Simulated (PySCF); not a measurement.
Job file and geometry (Å, from PBE0-D3(BJ)/def2-SVP) of an NMR shielding run on Y(NH2)3 (SMILES [NH2][Y]([NH2])[NH2]), GIAO PBE0/pcSseg-1 Y:def2-TZVP NMR shielding, core potentials past Kr, else non-relativistic, gas phase (PySCF); density fitting, a coarse starting grid and PySCF grid level 2 are the driver's defaults:

```
{"job": {"kind": "nmr", "xc": "PBE0", "basis": {"default": "pcSseg-1", "Y": "def2-TZVP"}}, "charge": 0, "multiplicity": 1}
Y      0.002151    -0.001393    -0.009695
N      2.113435     0.410266    -0.016721
H      2.878220    -0.265156    -0.009045
H      2.563084     1.326220    -0.028515
N     -1.410220     1.620967    -0.002736
H     -2.428535     1.557368     0.011510
H     -1.202716     2.620004    -0.013899
N     -0.700828    -2.033677     0.016359
H     -0.142557    -2.887722     0.022059
H     -1.672024    -2.346897     0.030672
```

Question: Write the output of this run.

Answer: 
```
coarse grid: 38200 points
cycle   1  E = -204.8450576022  dE = -3.745e+00  |g| = 2.083e+00  |ddm| = 4.622e+00
cycle   2  E = -205.2187705949  dE = -3.737e-01  |g| = 1.727e+00  |ddm| = 4.250e+00
cycle   3  E = -206.0692812006  dE = -8.505e-01  |g| = 1.206e-01  |ddm| = 2.547e+00
cycle   4  E = -206.0738891815  dE = -4.608e-03  |g| = 2.579e-02  |ddm| = 2.121e-01
cycle   5  E = -206.0739726550  dE = -8.347e-05  |g| = 1.459e-02  |ddm| = 2.687e-02
cycle   6  E = -206.0740126170  dE = -3.996e-05  |g| = 4.905e-03  |ddm| = 1.148e-02
cycle   7  E = -206.0740181288  dE = -5.512e-06  |g| = 5.453e-04  |ddm| = 3.792e-03
final grid: 79256 points
cycle   8  E = -206.0741031899  dE =  4.805e-08  |g| = 7.920e-04  |ddm| = 9.934e-04
cycle   9  E = -206.0741029241  dE =  2.658e-07  |g| = 1.353e-03  |ddm| = 1.361e-03
cycle  10  E = -206.0741033387  dE = -4.145e-07  |g| = 4.899e-05  |ddm| = 8.316e-04
cycle  11  E = -206.0741033393  dE = -6.564e-10  |g| = 6.809e-06  |ddm| = 5.704e-05
converged SCF energy = -206.0741033393

GIAO shielding tensors (ppm)
atom      isotropic    diamagn.    paramagn.     s11        s22        s33       span
  0 Y          nan         nan         nan        nan        nan        nan        nan
  1 N      153.737     314.796    -161.059     -7.517    195.352    273.375    280.893
  2 H       28.681      29.991      -1.310     25.762     26.513     33.769      8.007
  3 H       28.675      29.996      -1.321     25.793     26.531     33.702      7.909
  4 N      153.709     314.806    -161.096     -7.649    195.465    273.311    280.960
  5 H       28.676      29.998      -1.322     25.765     26.510     33.752      7.986
  6 H       28.673      30.000      -1.328     25.786     26.529     33.703      7.917
  7 N      153.623     314.797    -161.174     -7.753    195.290    273.333    281.086
  8 H       28.685      29.990      -1.305     25.735     26.498     33.821      8.086
  9 H       28.662      29.998      -1.335     25.807     26.541     33.639      7.831
```

Question: Turn these shieldings into chemical shifts. Referencing at the same level of theory: NH3 for ¹⁵N (σ = 265.67 ppm); ¹H (σ = 31.27 ppm) vs TMS.

Answer: Averaging equivalent atoms: N 1/4/7: 112.0; H 2/3/5/6/8/9: 2.59 ppm. No reference was computed at this level for Y. Experimental scales use liquid or dissolved standards, which lie at an offset from isolated NH3 (liquid NH3: subtract about 20 ppm).

Y is described by an effective core potential, so it has no shielding of its own here; spin–orbit effects on the atoms bonded to it, which can be large, are absent, and the values of these neighbours are rough.

Size and cost of the density-fitted run: 121 basis functions, 12 s wall time on 1 thread of an x86-64 server CPU, shared host.
